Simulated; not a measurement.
`CO[SiH2]S[SiH2]Cl` + `O=S(=O)(F)F` → `CO[SiH2]S[SiH2]F` + `O=S(=O)(F)Cl`  (formal exchange of groups at the Si–Cl bond)

Computed with an electronic-structure code on PBE0-D4/def2-TZVP structures; ΔE is electronic, products minus reactants. CBS: MP2 limit from def2 TZ/QZ plus the TZ coupled-cluster correction, frozen cores. Functionals use def2-TZVPP. Each species was taken in one conformer, which may not be the lowest.

**Question.** Is it downhill or uphill in electronic energy at CCSD(T)/CBS, and by how much? (Best estimate.)

**Answer.** The program gave: Downhill: ΔE = -14.4 kJ/mol.

**Question.** What do these levels give: PBE-D4, r2SCAN-D4, PBE0-D4, ωB97M-V, B2PLYP, PBE, r2SCAN, MP2/def2-TZVPP, CCSD/def2-TZVPP, HF/def2-QZVPP, HF/CBS(def2), MP2/CBS(def2)? (Estimate.)

**Answer.** The program gave: PBE-D4 -18.5, r2SCAN-D4 -15.2, PBE0-D4 -8.3, ωB97M-V -8.6, B2PLYP -18.3, PBE -20.3, r2SCAN -15.9, MP2/def2-TZVPP -10.8, CCSD/def2-TZVPP -7.2, HF/def2-QZVPP 1.1, HF/CBS(def2) 0.9, MP2/CBS(def2) -15.1 kJ/mol.

Largest T1 diagnostic among the species: 0.016.

From PBE to PBE0 (25 % exact exchange), in def2-TZVPP and without D4, ΔE moves by +10.1 kJ/mol. In def2-TZVPP, CCSD(T) changes the Hartree–Fock value by −12.3 kJ/mol (the triples alone add −2.8 kJ/mol) and MP2 changes it by −13.0 kJ/mol.

Wall times of runs on species here: PBE0-D4/def2-TZVP relaxation (4 runs), 16 s to 2.7 min each. They ran on 2 to 4 threads of AMD EPYC 7R13 or Arm Neoverse V1 (where recorded), plus one NVIDIA H100 GPU for 2 of the runs. Some shared hosts and GPUs; development build.
